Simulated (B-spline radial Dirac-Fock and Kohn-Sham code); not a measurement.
Calculated with a radial B-spline solver, using Dirac-Fock ΔSCF + Breit + QED. Free neutral atoms.

Question: Order these X-ray lines by photon energy, lowest first.
A. Pb Kβ3
B. Lr Kβ3
C. Ir Kβ3
D. Md Kα2
E. Cm Kα1
F. Po Kβ2''

Answer: C (73194.2 eV), A (84439.9 eV), F (92235.9 eV), E (109259.8 eV), D (118083.8 eV), B (145475.5 eV).
